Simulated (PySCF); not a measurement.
`C/C(=C\Br)CNC=O`, C5H8BrNO

Geometry:
```
atom   x (Å)   y (Å)   z (Å)
  C1   0.897  -1.336   0.314
  C2   0.886   0.157   0.299
  C3   1.970   0.912   0.185
 Br4   3.725   0.213   0.033
  C5  -0.468   0.813   0.419
  N6  -1.282   0.548  -0.750
  C7  -2.375  -0.238  -0.699
  O8  -2.798  -0.775   0.292
  H9   1.069  -1.692   1.330
 H10   1.689  -1.733  -0.318
 H11  -0.061  -1.728  -0.018
 H12   1.952   1.990   0.189
 H13  -1.010   0.384   1.267
 H14  -0.367   1.894   0.558
 H15  -0.977   0.935  -1.628
 H16  -2.859  -0.334  -1.689
```

Computed, not measured: GIAO KT3/pcSseg-1 magnetisability, rotational g tensor and spin-rotation constants, non-relativistic, gas phase (PySCF). Geometry: GFN2-xTB.

The calculation is non-relativistic, which matters for the atoms heavier than Zn.

(1) Give the nuclear spin-rotation constants along the inertial axes (H = +C I·J) beside the isotropic shieldings.

(2) How do the rotational constants and the g tensor change when H9, H10, H11, H12, H13, H14, H15, H16 are replaced by deuterium?

## Answers

(1) Rotational constants 5.2611, 0.4592, 0.4414 GHz. A star marks the isotopologue with that one atom substituted, in its own axes.
| atom | isotope | Caa (kHz) | Cbb (kHz) | Ccc (kHz) | mean (kHz) | σ (ppm) |
| --- | --- | --- | --- | --- | --- | --- |
| Br4 | 79Br | 5.385 | 0.963 | 0.728 | 2.359 | 2086.0 |
| N6 | 14N | 0.327 | 0.041 | 0.051 | 0.140 | 124.6 |
| H9 | 1H | -0.559 | -0.028 | -0.009 | -0.199 | 29.9 |
| H10 | 1H | -0.240 | -0.038 | -0.021 | -0.100 | 29.5 |
| H11 | 1H | 0.032 | -0.040 | -0.045 | -0.018 | 29.8 |
| H12 | 1H | -0.508 | 0.035 | -0.043 | -0.172 | 25.7 |
| H13 | 1H | -0.301 | -0.029 | -0.003 | -0.111 | 26.3 |
| H14 | 1H | -0.512 | 0.011 | -0.042 | -0.181 | 28.7 |
| H15 | 1H | -0.562 | -0.034 | 0.002 | -0.198 | 27.5 |
| H16 | 1H | -0.189 | -0.037 | 0.018 | -0.069 | 23.5 |
| C1 | 13C* | 0.840 | 0.063 | 0.062 | 0.322 | 166.4 |
| C2 | 13C* | 2.023 | 0.199 | 0.077 | 0.766 | 45.6 |
| C3 | 13C* | 1.619 | 0.168 | 0.095 | 0.628 | 67.4 |
| C5 | 13C* | 0.978 | 0.082 | 0.084 | 0.381 | 139.9 |
| C7 | 13C* | 2.043 | 0.122 | 0.160 | 0.775 | 37.2 |
| O8 | 17O* | -2.171 | -0.125 | -0.183 | -0.827 | -51.2 |

For the geometry as given, no vibrational averaging.

(2) Constants 4.1140, 0.4419, 0.4220 GHz; g -0.0313, -0.0070, -0.0055, against -0.0399, -0.0073, -0.0057 before.

Run time: the PySCF run behind this (16 atoms in its input) took 52 s of wall time on one thread of Arm Neoverse V1, with a peak memory of 0.73 GiB. The host was shared with other jobs.
